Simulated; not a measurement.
Reactions of `F[SiH2]CC[SiH3]`.

Isolated molecules relaxed with PBE0-D4/def2-TZVP; ΔE leaves out vibrations. CCSD(T)/CBS is the MP2 limit (def2-TZVPP, def2-QZVPP) plus CCSD(T) − MP2 in def2-TZVPP, frozen cores. This one scheme is used for every species. DFT in def2-TZVPP. B3LYP here is the variant with VWN-RPA as its local correlation; programs differ in this. Elements past krypton have def2 core potentials. For Br, Ga, I, Sc outer-core shells are correlated without core-valence functions, which leaves a few kJ/mol of doubt a bond. Scalar relativity is left out up to krypton. One conformer a species, not always the lowest.

```csv
reaction,B2PLYP (kJ/mol),B3LYP-D4 (kJ/mol),r2SCAN-D4 (kJ/mol),CCSD(T)/CBS(def2) (kJ/mol)
`F[SiH2]CC[SiH3]` + `[BH2][GaH2]` → `[BH2][GaH][CH2][SiH2]F` + `C[SiH3]`,-74,-71,-79,-76
`F[SiH2]CC[SiH3]` + HI → `F[SiH2]I` + `CC[SiH3]`,-94,-89,-93,-93
`F[SiH2]CC[SiH3]` + HBr → `[SiH3]CCBr` + `F[SiH3]`,37,42,44,42
`F[SiH2]CC[SiH3]` + `OCS` → `[SiH3]COCS` + `C[SiH2]F`,11,12,12,20
`F[SiH2]CC[SiH3]` + `[NH2][Sc]([OH])[Cl]` → `[NH2][Sc]([Cl])[O][SiH3]` + `CC[SiH2]F`,-130,-123,-122,-125
`F[SiH2]CC[SiH3]` + `NCN` → `NCN[SiH3]` + `CC[SiH2]F`,-63,-59,-58,-58
`F[SiH2]CC[SiH3]` + `N[SiH](O)O` → `O[SiH](O)N[SiH2]F` + `CC[SiH3]`,-88,-86,-86,-86
`F[SiH2]CC[SiH3]` + H₂S → `F[SiH2]CS` + `C[SiH3]`,-10,-6,-9,-5
```

Largest T1 diagnostic: 0.015, for `[NH2][Sc]([OH])[Cl]`.

Wall-clock times of runs on species here: PBE0-D4/def2-TZVP vibrational analysis (19 runs), 2.9 s to 3.3 min each. They ran on 2 to 4 threads of various AMD EPYC, Arm Neoverse and Intel Xeon processors (where recorded), plus one NVIDIA H100 GPU for one of the runs. Some shared hosts and GPUs; development build.
